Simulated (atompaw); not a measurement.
**Cf PAW (atompaw): all-electron and pseudo phase curves**

californium, PAW, made with atompaw 4.2.0.5 (PBEsol, scalar-relativistic). Core [Rn], reference 5f10 6d0 7s0 7p0 (charge +2). Waves: 7s (bound, empty): rc 3.00 bohr; 7s channel at -0.3 Ry: rc 3.00 bohr; 7p (bound, empty): rc 3.00 bohr; 7p channel at 1 Ry: rc 3.00 bohr; 6d (bound, empty): rc 2.30 bohr; 6d channel at 1 Ry: rc 2.30 bohr; 5f (bound): rc 1.30 bohr; 5f channel at 0.3 Ry: rc 1.30 bohr. Local part: bessel scheme, radius 2.75 bohr. Core correction: smooth core density matched at 2.95 bohr. Augmentation charge: besselshape compensation charge, radius 2.35 bohr; PAW radius 3.00 bohr; waves and projectors: custom rrkj gramschmidtortho.

The phase is arctan(r·u′/u) with u = r·R(r), unwrapped; energies in Ry, scanned from -3 to 5 Ry. A pole is an energy at which the radial function vanishes at the test radius. The pseudo phase is shifted by a multiple of π to meet the all-electron one at the reference energy, and phase errors are pseudo minus all-electron; the curves can meet again beyond the range given. Levels narrower than the energy grid can be missing from the lists of poles.

```csv
channel,radius (bohr),reference energy (Ry),"poles, all-electron","poles, pseudo",unbroken range about the reference energy with phases within 0.05 rad,phase error 1 Ry above the reference energy (rad)
s,3.01,-1.12,0.97,"0.94, 1.70",below 1.5,-0.000
p,3.01,-0.72,"-2.68, 2.83","-1.69, 2.95",above -1.5,+0.007
d,3.01,-0.96,-0.16,-0.16,the whole range,-0.000
f,3.01,-1.35,"-1.29, 2.80","-1.29, 2.88",below 4.4,+0.000
```

Note: ghost state, extra bound levels that the all-electron valence spectrum of the same l lacks: p at -23.6 eV. A true bound ghost makes a file unfit for plane-wave use.

Phases in the s channel:

| E (Ry) | all-electron | pseudo |
| --- | --- | --- |
| -3.00 | 1.287 | 1.284 |
| -2.76 | 1.259 | 1.257 |
| -2.52 | 1.222 | 1.221 |
| -2.28 | 1.173 | 1.172 |
| -2.04 | 1.101 | 1.100 |
| -1.80 | 0.988 | 0.988 |
| -1.56 | 0.791 | 0.791 |
| -1.32 | 0.410 | 0.410 |
| -1.08 | -0.233 | -0.233 |
| -0.84 | -0.806 | -0.806 |
| -0.60 | -1.114 | -1.114 |
| -0.36 | -1.278 | -1.278 |
| -0.12 | -1.377 | -1.377 |
| 0.12 | -1.442 | -1.442 |
| 0.36 | -1.490 | -1.490 |
| 0.60 | -1.526 | -1.528 |
| 0.84 | -1.556 | -1.559 |
| 1.08 | -1.582 | -1.588 |
| 1.32 | -1.605 | -1.621 |
| 1.56 | -1.627 | -1.805 |
| 1.80 | -1.648 | -4.752 |
| 2.04 | -1.670 | -4.788 |
| 2.28 | -1.693 | -4.815 |
| 2.52 | -1.718 | -4.843 |
| 2.76 | -1.748 | -4.873 |
| 3.00 | -1.784 | -4.911 |
| 3.24 | -1.831 | -4.962 |
| 3.48 | -1.895 | -5.037 |
| 3.72 | -1.992 | -5.165 |
| 3.96 | -2.154 | -5.427 |
| 4.20 | -2.463 | -6.064 |
| 4.44 | -3.052 | -6.936 |
| 4.68 | -3.715 | -7.357 |
| 4.92 | -4.096 | -7.539 |

Run time: the atompaw run behind this took 11 s on one thread (processor not recorded).
